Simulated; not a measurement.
Program: an electronic-structure code.

Input file:

```yaml
crystal:
  periodic: [false, false, false]
  atoms:
    - { symbol: C, position_ang: [0.711525, 0.535624, -0.58858] }
    - { symbol: S, position_ang: [-0.208157, -0.850921, -1.361036] }
    - { symbol: Si, position_ang: [-1.510465, -1.640262, 0.223781] }
    - { symbol: O, position_ang: [-1.153399, -0.651163, 1.545025] }
    - { symbol: H, position_ang: [1.30593, 0.192613, 0.283217] }
    - { symbol: H, position_ang: [1.413301, 0.933263, -1.34633] }
    - { symbol: H, position_ang: [0.028875, 1.356045, -0.286313] }
    - { symbol: H, position_ang: [-0.495611, 0.067599, 1.474236] }
basis:
  gaussian: { orbitals: def2-SVP }
hamiltonian:
  xc: pbe
  dispersion: d4
neb:
  order_check: false
  images: 5
  f_tol: 0.2
  max_iterations: 8
  final_atoms:
    - { symbol: C, position_ang: [0.85072021, 0.41627337, -0.4923113] }
    - { symbol: S, position_ang: [0.18445519, -1.18274327, -1.09469082] }
    - { symbol: Si, position_ang: [-1.52140846, -1.63045753, 0.21755094] }
    - { symbol: O, position_ang: [-1.55012611, -0.31327111, 1.27399226] }
    - { symbol: H, position_ang: [1.73181687, 0.66466967, -1.11382422] }
    - { symbol: H, position_ang: [0.10888831, 1.23302187, -0.60434715] }
    - { symbol: H, position_ang: [1.18461284, 0.34659223, 0.56325127] }
  initial_path: idpp
```

Launched with:

```bash
$ dft run input.yaml --threads 1 --pin off --max-ram 2048MiB --backend cpu --events-out ev --progress --plain --runs-dir out
```

What happens when this is run?

The program refused the input.

```
Error: invalid value for `neb.final_atoms`: lists 7 atoms but crystal.atoms has 8 — the final endpoint must contain the same atoms in the same order
```

Timing: the PBE-D4/def2-SVP path search behind this (8 atoms in its input) lasted 0.05 s of wall time on one thread of AMD EPYC 7R43 (Zen 3). The host was shared with other jobs. The program was a development build.
